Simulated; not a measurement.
Reactions of C$_{2}$H$_{3}$FSSi, SMILES `FC1=C(S)[SiH2]1`.

Program: an electronic-structure code. Geometries: PBE0-D4/def2-TZVP. ΔE: electronic, gas phase. CCSD(T)/CBS adds triple-zeta CCSD(T) − MP2 to the extrapolated MP2 energy (def2 sets, frozen cores). This one scheme is used for every species, atoms too. Functionals use def2-TZVPP. B3LYP here is the variant with VWN-RPA as its local correlation; programs differ in this. No spin–orbit coupling; open shells (•) take unrestricted orbitals. Spin–orbit coupling would lower the free atoms: a little for C, F, S, Si. Each species was taken in one conformer, which may not be the lowest.

| reaction | B2PLYP (kJ/mol) | ωB97X-V (kJ/mol) | B3LYP-D4 (kJ/mol) | MP2/CBS(def2) (kJ/mol) |
| --- | --- | --- | --- | --- |
| `FC1=C(S)[SiH2]1` + H₂ → `FC1=C[SiH2]1` + H₂S | -48 | -48 | -41 | -37 |
| `FC1=C(S)[SiH2]1` → `F[SiH]1CC1=S` | -178 | -164 | -172 | -189 |
| `FC1=C(S)[SiH2]1` → `FC1[SiH2]C1=S` | 47 | 58 | 44 | 53 |
| `FC1=C(S)[SiH2]1` + H–F → `FC1=C(F)[SiH2]1` + H₂S | 68 | 62 | 68 | 95 |
| `FC1=C(S)[SiH2]1` → `FC1=CS[SiH2]1` | -133 | -137 | -131 | -140 |
| `FC1=C(S)[SiH2]1` → 2 C• + F• + 3 H• + S• + Si• | 2830 | 2890 | 2861 | 2952 |
| `FC1=C(S)[SiH2]1` + H₂ → `SC1=C[SiH2]1` + H–F | -105 | -99 | -98 | -120 |

(1) Give the CCSD(T)/CBS values in the same order. (An estimate is asked.)

Largest T1 diagnostic: 0.017, for `FC1[SiH2]C1=S`.

Results:

(1) The program gave: -47, -182, 49, 78, -141, 2862, -115 kJ/mol.

Wall times of runs on species here (2 to 8 atoms): PBE0-D4/def2-TZVPP single point (10 runs), 0.05 to 13 s each; wB97X-V/def2-TZVPP single point (10 runs), 0.15 to 28 s each; PBE0-D4/def2-TZVP relaxation (10 runs), 0.15 s to 5.1 min each; PBE0-D4/def2-TZVP vibrational analysis (10 runs), 0.15 s to 8.4 min each. They ran on 2 threads of various AMD EPYC, Arm Neoverse and Intel Xeon processors (where recorded). Some hosts were shared, and the program was a development build.
